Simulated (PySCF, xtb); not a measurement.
W(NH)(S)(F)(OMe) (CH4FNOSW), SMILES [NH]=[W](=[S])([O]C)[F], multiplicity 1.

GFN2-xTB (xtb) at its own geometry gives an orbital gap of 2.47 eV and a dipole moment of 7.07 D.

Coordinates come from a PBE0-D3(BJ)/def2-SVP optimisation. The multiplicity is an assumed one; other spin states were not compared. The def2 effective core potentials stand for the cores of W; spin–orbit coupling is left out. Other conformers were not sampled.

Q: What does PySCF with PBE/def2-TZVP give? (An estimate is asked for; the answer gives what the named calculation found.)

A: gap 3.52 eV (levels -6.13 and -2.61 eV), dipole 3.80 D.
